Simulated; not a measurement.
Ideal-gas functions of CH4Cl2SeSn, SMILES `C[Se][SnH]([Cl])[Cl]` at 600 K and 1 bar, from a frequency run at PBE0-D4/def2-TZVP.

Molar mass 284.62 g/mol, point group Cs (symmetry number 1), electronic degeneracy 1, moments of inertia 353.581, 645.724, 767.39 u Å². Harmonic wavenumbers (cm⁻¹, unscaled): 33, 85, 89, 115, 133, 169, 255, 370, 371, 542, 555, 601, 926, 933, 1310, 1460, 1470, 1975, 3081, 3184, 3193.

Use S(trans) = R[1.5 ln M + 2.5 ln T − 1.1517]; rotational temperatures θ = 24.2544 K / I; S(rot) = R[ln(√π/σ · √(T³/θAθBθC)) + 1.5]; for each mode x = 1.438777 ν̃/T, S = R[x/(eˣ − 1) − ln(1 − e⁻ˣ)] and H = RT x/(eˣ − 1); 1 cm⁻¹ = 0.0119627 kJ/mol; R = 8.31446 J/(mol·K).

Q: By hand: the entropy, in J/(mol·K).

A: Translation 193.9. Rotation: θ = 0.0686, 0.0376, 0.0316 K, giving 136.2. Vibration, mode by mode: 29.41, 21.55, 21.17, 19.05, 17.85, 15.88, 12.53, 9.58, 9.56, 6.70, 6.53, 5.96, 3.20, 3.16, 1.55, 1.16, 1.14, 0.42, 0.04, 0.03, 0.03, in all 186.5. Electronic 0.0. Sum 516.6 J/(mol·K).

Q: By hand: H − E and G − E in kJ/mol, counted from the electronic energy.

A: Zero-point energy ½ × 20850 × 0.0119627 = 124.7; thermal vibration 48.0; translation, rotation and pV give 4 RT = 20.0. H − E = 192.7 kJ/mol, and G − E = 192.7 − 600 × 516.6/1000 = -117.3 kJ/mol.

Vibration gives 36 % of the entropy, 109.0 J/(mol·K) of it from the modes under 150 cm⁻¹: soft modes count most, and the harmonic formula is weakest for them. The sum counts one conformer and one mirror image; others add a mixing term.

Wall times of runs on this molecule (9 atoms): PBE0-D4/def2-TZVP relaxation, 13 s; PBE0-D4/def2-TZVP vibrational analysis, 2.3 min. They ran on one NVIDIA H100 GPU, with 2 threads of AMD EPYC 7R13. The hosts and some GPUs were shared, so the times are rough. The program was a development build.
